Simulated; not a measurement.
The numbers below are computed, except where a source is named.
In3.75+, configuration [Kr] 4d(up 5, down 4.25) (fractional occupations, a model configuration).

Code: a radial shooting solver on a logarithmic mesh with Libxc functionals. Model: scalar-relativistic Kohn-Sham, SCAN, spin-polarised, spherical densities, finite nucleus; meta-GGA in the generalised Kohn-Sham scheme; Fermi nuclear charge, rms radius 4.6156 fm.

Energy parts (hartree):
total: -5879.27257
kinetic: 6128.17029
electron-nucleus: -14142.46575
Hartree: 2294.26931
exchange-correlation: -159.24642

Orbitals (lengths in bohr, moments of r in powers of bohr):
\begin{tabular}{lrrr}
orbital & occ. & eigenvalue (hartree) & <r^2> \\ \hline
1s up & 1 & -1023.471 & 0.001195 \\
1s down & 1 & -1023.471 & 0.001195 \\
2s up & 1 & -155.2223 & 0.01945 \\
2s down & 1 & -155.2152 & 0.01945 \\
2p up & 3 & -139.3538 & 0.01537 \\
2p down & 3 & -139.3479 & 0.01537 \\
3s up & 1 & -31.01047 & 0.1383 \\
3s down & 1 & -31.00733 & 0.1382 \\
3p up & 3 & -25.76764 & 0.1394 \\
3p down & 3 & -25.76367 & 0.1394 \\
3d up & 5 & -17.66473 & 0.1250 \\
3d down & 5 & -17.65775 & 0.1249 \\
4s up & 1 & -6.13536 & 0.8108 \\
4s down & 1 & -6.10345 & 0.8105 \\
4p up & 3 & -4.55976 & 0.9556 \\
4p down & 3 & -4.52737 & 0.9559 \\
4d up & 5 & -2.26023 & 1.455 \\
4d down & 4.25 & -2.22954 & 1.464 \\
\end{tabular}

The highest occupied level is 4d down at -60.669 eV. The spin density at the nucleus is -0.5828 e/bohr^3 (1s -0.0475, 2s -0.3766, 3s 0.3510, 4s -0.5097). Spin moment in Bohr magnetons: 0.75. The electron density at the nucleus is 1.794e+05 e/bohr^3 (large components only).

Time and hardware: the run behind this took 0.4 s of wall time on one thread (processor not recorded).
